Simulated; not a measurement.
Reactions of CH4ClGeNS (`SC=[N][GeH2][Cl]`).

Calculated with an electronic-structure code (gas phase, PBE0-D4/def2-TZVP geometries, no zero-point term in ΔE). CCSD(T)/CBS is the MP2 limit (def2-TZVPP, def2-QZVPP) plus CCSD(T) − MP2 in def2-TZVPP, frozen cores. This one scheme is used for every species. Double bonds are as drawn, so ΔE can hold a change between cis and trans. DFT in def2-TZVPP. B3LYP here is the variant with VWN-RPA as its local correlation; programs differ in this. For Br, Ge outer-core shells are correlated without core-valence functions, which leaves a few kJ/mol of doubt a bond. Scalar relativity is left out up to krypton. One conformer a species, not always the lowest.

```json
{"reaction": "`S/C=[N]/[GeH2][Cl]` + CH₃OH → `C[O][GeH2][Cl]` + `N=CS`", "B3LYP-D4 (kJ/mol)": "-13", "r2SCAN-D4 (kJ/mol)": "-15", "HF/CBS(def2) (kJ/mol)": "-22", "CCSD(T)/CBS(def2) (kJ/mol)": "-14"}
{"reaction": "`S/C=[N]/[GeH2][Cl]` + `F[Si](F)(S)Cl` → `F[Si](F)(Cl)[S][GeH2][Cl]` + `N=CS`", "B3LYP-D4 (kJ/mol)": "-43", "r2SCAN-D4 (kJ/mol)": "-42", "HF/CBS(def2) (kJ/mol)": "-32", "CCSD(T)/CBS(def2) (kJ/mol)": "-40"}
{"reaction": "`S/C=[N]/[GeH2][Cl]` + HBr → `[Cl][GeH2][Br]` + `N=CS`", "B3LYP-D4 (kJ/mol)": "-67", "r2SCAN-D4 (kJ/mol)": "-68", "HF/CBS(def2) (kJ/mol)": "-77", "CCSD(T)/CBS(def2) (kJ/mol)": "-65"}
{"reaction": "`S/C=[N]/[GeH2][Cl]` + HCl → `[Cl][GeH2][Cl]` + `N=CS`", "B3LYP-D4 (kJ/mol)": "-59", "r2SCAN-D4 (kJ/mol)": "-61", "HF/CBS(def2) (kJ/mol)": "-71", "CCSD(T)/CBS(def2) (kJ/mol)": "-56"}
{"reaction": "`S/C=[N]/[GeH2][Cl]` + `N[Si](F)(F)Cl` → `F[Si](F)(Cl)[NH][GeH2][Cl]` + `N=CS`", "B3LYP-D4 (kJ/mol)": "-9", "r2SCAN-D4 (kJ/mol)": "-6", "HF/CBS(def2) (kJ/mol)": "-8", "CCSD(T)/CBS(def2) (kJ/mol)": "-11"}
```

Largest T1 diagnostic: 0.014, for `N=CS`.

Wall times of runs on species here (2 to 10 atoms): PBE0-D4/def2-TZVPP single point (12 runs), 0.2 to 8.5 s each on 2 to 4 threads, plus one NVIDIA H100 GPU for 2 of the runs; PBE0-D4/def2-TZVP vibrational analysis (8 runs), 1.5 to 92 s each on 2 to 4 threads. They ran on AMD EPYC 7B13 or AMD EPYC 7R13 (where recorded). Some hosts and some GPUs were shared with other jobs. The program was a development build.
